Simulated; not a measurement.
Reactions of C2H7AlOS (`C[CH2][Al]([OH])[SH]`).

Program: an electronic-structure code. Geometries: PBE0-D4/def2-TZVP. ΔE: electronic, gas phase. CCSD(T)/CBS adds triple-zeta CCSD(T) − MP2 to the extrapolated MP2 energy (def2 sets, frozen cores). This one scheme is used for every species, atoms too. Functionals use def2-TZVPP. Open shells (•) are unrestricted, without spin–orbit coupling. Spin–orbit coupling would lower the free atoms: a little for Al, C, O, S. One conformer a species, not always the lowest.

```tsv
reaction	CCSD/CBS(def2) (kJ/mol)	B2PLYP (kJ/mol)	HF/CBS(def2) (kJ/mol)
`C[CH2][Al]([OH])[SH]` + H–F → `[OH][Al]([SH])[CH2]F` + CH₄	65	52	42
`C[CH2][Al]([OH])[SH]` + H₂O → `C[CH2][Al]([OH])[OH]` + H₂S	-21	-28	-31
`C[CH2][Al]([OH])[SH]` + H₂ → `[OH][AlH][SH]` + `CC`	-33	-36	-60
`C[CH2][Al]([OH])[SH]` + H₂ → `C[CH2][AlH][OH]` + H₂S	98	97	81
`C[CH2][Al]([OH])[SH]` + CH₄ → `C[CH2][Al]([CH3])[OH]` + H₂S	125	125	129
`C[CH2][Al]([OH])[SH]` + NH₃ → `C[CH2][Al]([NH2])[OH]` + H₂S	26	25	22
`C[CH2][Al]([OH])[SH]` + H–F → `C[CH2][Al]([OH])[F]` + H₂S	-76	-83	-92
`C[CH2][Al]([OH])[SH]` + CH₃OH → `C[CH2][Al]([SH])[O]C` + H₂O	0	3	5
`C[CH2][Al]([OH])[SH]` + `NC(O)(O)F` → `COC(N)(O)F` + `[CH3][Al]([OH])[SH]`	29	25	21
`C[CH2][Al]([OH])[SH]` → Al• + 2 C• + 7 H• + O• + S•	4384	4379	3286
```

Task: Give the CCSD(T)/CBS values in the same order. (Best estimate.)

Result: The calculation gave: 67, -19, -28, 103, 125, 28, -73, 0, 28, 4443 kJ/mol.

Largest T1 diagnostic: 0.018, for Al•.

Wall-clock times of runs on species here (2 to 15 atoms): PBE0-D4/def2-TZVPP single point (20 runs), 0.05 to 5.5 s each on 2 to 4 threads, plus one NVIDIA H100 GPU for 2 of the runs; PBE0-D4/def2-TZVP vibrational analysis (18 runs), 0.15 s to 2.7 min each on 2 to 4 threads, plus one NVIDIA H100 GPU for one of the runs. They ran on various AMD EPYC, Arm Neoverse and Intel Xeon processors (where recorded). Some hosts and some GPUs were shared, and the program was a development build.
